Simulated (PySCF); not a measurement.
Bonds: Hf1-C2 2.511 Å, Hf1-C4 2.507 Å, Hf1-C5 2.490 Å, Hf1-C6 2.491 Å, Hf1-C7 2.507 Å, Hf1-Cl12 2.353 Å, Hf1-Cl13 2.350 Å, Hf1-Cl14 2.352 Å, C2-Cl3 1.714 Å, C2-C4 1.416 Å, C2-C7 1.417 Å, C4-C5 1.416 Å, C5-C6 1.417 Å, C6-C7 1.416 Å. C4 carries H8; C5 carries H9; C6 carries H10; C7 carries H11.

Geometry: PBE0-D3(BJ)/def2-SVP; GIAO shifts from PySCF 2.14, gas phase, scalar relativity only through the core potential, averaged over equivalent atoms.

At B3LYP/pcSseg-1 (def2-TZVP on Hf) (241 basis functions, 56 s wall time on 1 thread of an Arm Neoverse V1, shared host):
```csv
atoms,δ (ppm)
C2,130.3
C4/C7,120.9
C5/C6,117.7
Cl12/Cl13/Cl14,393.4
Cl3,203.9
H8/H11,6.52
H9/H10,6.33
```

Scale: TMS for ¹³C (179.24 ppm) and ¹H (31.38 ppm); HCl for ³⁵Cl (930.46 ppm) (reference shieldings calculated alike).

Problem. What do these become at PBE0/pcSseg-1 (def2-TZVP on Hf)?

Solution. 
```csv
atoms,δ at PBE0/pcSseg-1 (def2-TZVP on Hf),change
C2,128.3,-2.0
C4/C7,119.8,-1.1
C5/C6,117.0,-0.7
Cl12/Cl13/Cl14,381.5,-11.9
Cl3,199.5,-4.4
H8/H11,6.63,+0.11
H9/H10,6.44,+0.11
```

Chemical shifts δ = σref − σ; ¹³C (184.41 ppm), ¹H (31.27 ppm) against TMS; HCl for ³⁵Cl (943.27 ppm), all at this level.

The largest change is at Cl12/Cl13/Cl14 (chlorine bonded to Hf). Cost: 241 basis functions, 75 s wall time on 1 thread of an Arm Neoverse V1, shared host. The order of the carbon signals is the same at both levels.

Hf is described by an effective core potential, so it has no shielding of its own here; spin–orbit effects on the atoms bonded to it, which can be large, are absent, and the values of these neighbours are rough. Carbons that carry Cl, above all several Cl atoms, come out too deshielded, partly because spin–orbit coupling is missing. The averaged Cl atoms aren't alike in the static structure (σ from 507 to 552 ppm); the average presumes fast exchange among these sites.
